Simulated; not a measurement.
Pa72+, configuration [Ar] 3d1 (the NIST ground configuration). All-electron calculation, scalar-relativistic Kohn-Sham, BLYP, spin-polarised, spherical densities, finite nucleus; open shells are filled with parallel spins first (spin-orbit coupling, left out, can overturn this in heavy ions); Fermi nuclear charge, rms radius 5.6995 fm. Program: a radial shooting solver on a logarithmic mesh with Libxc functionals.

Unscreened Slater integrals over Kohn-Sham orbitals (eV). They are taken over the spin-up orbitals.

| integral | value |
|---|---|
| F0(3d,3d) | 191.56 |
| F2(3d,3d) | 99.358 |
| F4(3d,3d) | 64.364 |
| F0(3d,3p) | 177.82 |
| F2(3d,3p) | 85.148 |
| G1(3d,3p) | 89.791 |
| G3(3d,3p) | 60.517 |
| F0(3d,3s) | 178.83 |
| G2(3d,3s) | 72.913 |
| F0(3d,2p) | 241.64 |
| F2(3d,2p) | 74.274 |
| G1(3d,2p) | 70.684 |
| G3(3d,2p) | 40.717 |
| F0(3p,3p) | 170.14 |
| F2(3p,3p) | 84.592 |
| F0(3p,3s) | 170.60 |
| G1(3p,3s) | 110.95 |
| F0(3p,2p) | 225.63 |
| F2(3p,2p) | 58.294 |
| G0(3p,2p) | 23.652 |
| G2(3p,2p) | 26.146 |
| F0(3s,3s) | 171.48 |
| F0(3s,2p) | 223.77 |
| G1(3s,2p) | 23.805 |
| F0(2p,2p) | 462.58 |
| F2(2p,2p) | 217.40 |

Derived for the open shells (J is the average intra-shell exchange parameter used in DFT+U). 3d: Racah B = F2/49 - 5 F4/441 = 1.298 eV, C = 35 F4/441 = 5.108 eV, C/B = 3.94, F4/F2 = 0.648, J = (F2 + F4)/14 = 11.69 eV.

Cost: the run behind this took 0.11 s on one thread (processor not recorded).
